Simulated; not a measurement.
# A relaxation, step by step

C$_{2}$H$_{8}$BNS, singlet, PBE0-D4/def2-TZVP. Settings:

```yaml
hamiltonian: {xc: pbe0, dispersion: d4}
relax: {f_tol: 0.005, max_steps: 200}
```

Start, a step off a saddle point along its unstable mode:

```tsv
atom	x (Å)	y (Å)	z (Å)
B1	-0.7389	0.9905	0.7753
N2	0.1456	0.0585	0.0342
C3	0.1905	-1.2757	0.5559
C4	0.0709	0.1609	-1.3934
S5	0.3548	2.1463	1.5591
H6	1.0759	1.3030	0.8940
H7	-1.9374	0.9351	0.8087
H8	1.0272	-1.8206	0.1053
H9	0.3579	-1.2524	1.6392
H10	-0.7376	-1.8277	0.3582
H11	0.1537	1.2099	-1.7017
H12	0.9069	-0.3824	-1.8470
H13	-0.8697	-0.2452	-1.7878
```

| step | energy less the last (meV) | largest force component (eV/Å) |
| --- | --- | --- |
| 1 | 1640.8 | 2.207 |
| 3 | 1153.1 | 0.716 |
| 5 | 1010.6 | 0.606 |
| 7 (rejected trial) | 1016.7 | 0.705 |
| 9 | 948.8 | 0.173 |
| 11 | 851.0 | 0.478 |
| 13 | 622.9 | 0.669 |
| 15 | 348.0 | 0.868 |
| 17 | 129.3 | 0.528 |
| 19 | 15.8 | 0.240 |
| 21 | 0.7 | 0.047 |
| 23 | 0.4 | 0.007 |
| 25 | 0.2 | 0.055 |
| 27 | 0.1 | 0.001 |
| 29 | 0.0 | 0.020 |
| 31 | 0.0 | 0.003 |
| 32 | 0.0 | 0.002 |

Step 25, positions (Å) and forces (eV/Å):

```tsv
atom	x	y	z	Fx	Fy	Fz
B1	-0.225	0.777	1.166	-0.017	0.009	-0.004
N2	-0.062	-0.129	0.120	0.008	-0.011	-0.003
C3	-0.296	-1.542	0.317	0.003	0.005	0.001
C4	0.356	0.179	-1.225	0.015	0.021	-0.028
S5	0.036	2.570	1.164	0.004	-0.001	0.004
H6	0.458	2.767	-0.095	0.001	-0.003	-0.002
H7	-0.590	0.364	2.227	0.005	-0.001	0.006
H8	0.612	-2.121	0.113	0.002	-0.002	-0.001
H9	-0.603	-1.728	1.345	-0.002	0.000	0.001
H10	-1.082	-1.906	-0.356	0.000	0.000	-0.002
H11	0.453	1.254	-1.371	-0.001	-0.055	0.000
H12	1.322	-0.290	-1.454	-0.047	0.023	0.006
H13	-0.378	-0.196	-1.950	0.031	0.015	0.022
```

Last step (32):

```xyz
13
angstrom
B -0.2242 0.7775 1.1664
N -0.0538 -0.1292 0.1220
C -0.2926 -1.5421 0.3182
C 0.3619 0.1774 -1.2230
S 0.0205 2.5728 1.1607
H 0.4118 2.7739 -0.1076
H -0.5789 0.3623 2.2302
H 0.6149 -2.1237 0.1162
H -0.6042 -1.7279 1.3443
H -1.0766 -1.9034 -0.3580
H 0.5194 1.2456 -1.3544
H 1.2978 -0.3379 -1.4688
H -0.3961 -0.1453 -1.9461
```

Time: 27 s of wall clock on 8 CPU threads of an AMD EPYC 9R45; the host was shared. Peak host memory: 0.62 GiB.
